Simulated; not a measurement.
Task: Species: Np XXX. Configuration: [Kr] 4d10 4f14 5s2 5p2. Method: non-relativistic Kohn-Sham, LB94 model potential, spin-polarised, spherical densities, point nucleus; open shells are filled with parallel spins first (spin-orbit coupling, left out, can overturn this in heavy ions); relativity is left out, which matters for an element this heavy; computed with a radial shooting solver on a logarithmic mesh with Libxc functionals. Some entries of the table are withheld. Estimate them.

orbital,occ.,eigenvalue (eV),r(max) (bohr),<r^2> (bohr^2)
1s up,1,-103797.3,0.01080,0.0003525
1s down,1,-103797.3,0.01080,0.0003525
2s up,1,-18728.21,0.05835,0.005403
2s down,1,-18727.88,0.05835,0.005403
2p up,3,-18163.20,0.04514,0.003963
2p down,3,-18162.62,0.04514,0.003963
3s up,1,-5331.784,0.1575,0.03240
3s down,1,-5331.391,0.1575,0.03240
3p up,3,-5052.730,0.1475,0.02952
3p down,3,-5052.282,0.1475,0.02952
3d up,5,-4530.522,0.1148,0.02228
3d down,5,-4530.159,0.1147,0.02228
4s up,1,-1920.602,0.3422,0.1434
4s down,1,-1920.500,0.3423,0.1436
4p up,3,-1790.456,0.3384,0.1432
4p down,3,-1790.383,0.3386,0.1434
4d down,5,-1547.778,0.3251,0.1405
4d up,5,-1547.772,0.3250,0.1403
4f up,7,-1212.052,0.2726,0.1272
4f down,7,-1212.045,0.2726,0.1274
5s up,1,-947.3805,0.6670,0.5019
5s down,1,-947.0476,0.6653,0.4986
5p up,2,(1),0.6788,0.5234
5p down,0,(2),0.6768,0.5197
5d up,0,-788.7525,0.7018,0.5679
5d down,0,-787.8763,0.6991,0.5634
6s up,0,-575.2632,1.132,1.311
6s down,0,-573.3255,1.132,1.315

Result: 
(1) 5p up eigenvalue (eV): -890.8873
(2) 5p down eigenvalue (eV): -890.3493

Time and hardware: the run behind this took 0.44 s of wall time on one thread (processor not recorded).
